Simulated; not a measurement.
Values are calculated unless marked as measured or tabulated.
All-electron atom: the lawrencium ion Lr2+ in [Xe] 4f14 5d10 5f14 6s1.5 6p6 7s1 6f0.5 (fractional occupations, a model configuration).

Code: a radial shooting solver on a logarithmic mesh with Libxc functionals. Model: Dirac Kohn-Sham, BLYP, spin-unpolarised, spherical densities, finite nucleus; open shells fill j = l - 1/2 first; Fermi nuclear charge, rms radius 5.95 fm (estimated from 0.836 A^(1/3) + 0.57 fm).

Energy parts (Ry):
| part | energy |
|---|---|
| total | -75451.5100 |
| kinetic | 99300.9353 |
| electron-nucleus | -201060.8303 |
| Hartree | 27498.8265 |
| exchange-correlation | -1190.4415 |

Orbitals (lengths in bohr, moments of r in powers of bohr; r(90%) holds 90 % of the orbital's charge):
orbital  occ.  eigenvalue (Ry)   <1/r>  r(90%)       <r^4>
1s1/2       2        -11266.21   152.6  0.0215   1.047e-07
2s1/2       2        -2202.213   39.72  0.0752  0.00001331
2p1/2       2        -2136.340   39.88  0.0643   7.269e-06
2p3/2       4        -1634.223   26.01  0.0801  0.00001720
3s1/2       2        -576.2059   14.21   0.183   0.0004736
3p1/2       2        -545.0367   14.16   0.175   0.0003908
3p3/2       4        -425.9869   10.47   0.204   0.0007286
3d3/2       4        -377.0035   10.38   0.181   0.0004473
3d5/2       6        -354.6890   9.735   0.189   0.0005292
4s1/2       2        -157.1060   6.092   0.381    0.009121
4p1/2       2        -142.3683   5.993   0.380    0.008986
4p3/2       4        -109.6258   4.732   0.435     0.01552
4d3/2       4        -86.43841   4.561   0.435     0.01527
4d5/2       6        -80.73381   4.334   0.451     0.01758
4f5/2       6        -50.17572   4.103   0.440     0.01575
4f7/2       8        -48.56343   4.018   0.447     0.01683
5s1/2       2        -37.93048   2.781   0.755      0.1442
5p1/2       2        -31.70299   2.672   0.781      0.1639
5p3/2       4        -22.99706   2.183   0.899      0.2879
5d3/2       4        -13.89835   1.965   0.996      0.4292
5d5/2       6        -12.62427   1.871    1.04      0.5048
6s1/2     1.5         -6.71380   1.161    1.66       3.365
6p1/2       2         -4.79574   1.039    1.86       5.179
6p3/2       4         -3.39585  0.8313    2.24       11.01
5f5/2       6         -2.51961   1.378    1.52       2.501
5f7/2       8         -2.32129   1.336    1.57       2.914
7s1/2       1         -1.50776  0.4383    4.12       124.5
6f5/2     0.5         -0.41530  0.2037    8.63        2281
6f7/2       0         -0.41323  0.2024    8.69        2344

The highest occupied level is 6f5/2 at -5.650 eV. Summed over all electrons, <r^2> = 73.87 bohr^2, which gives a Langevin (diamagnetic) susceptibility term of -58.5 x 10^-6 cm^3/mol. The density falls to 0.001 e/bohr^3 at r = 4.23 bohr. The electron density at the nucleus is 1.574e+07 e/bohr^3.

Time and hardware: the calculation behind this took 0.21 s on one thread (processor not recorded).
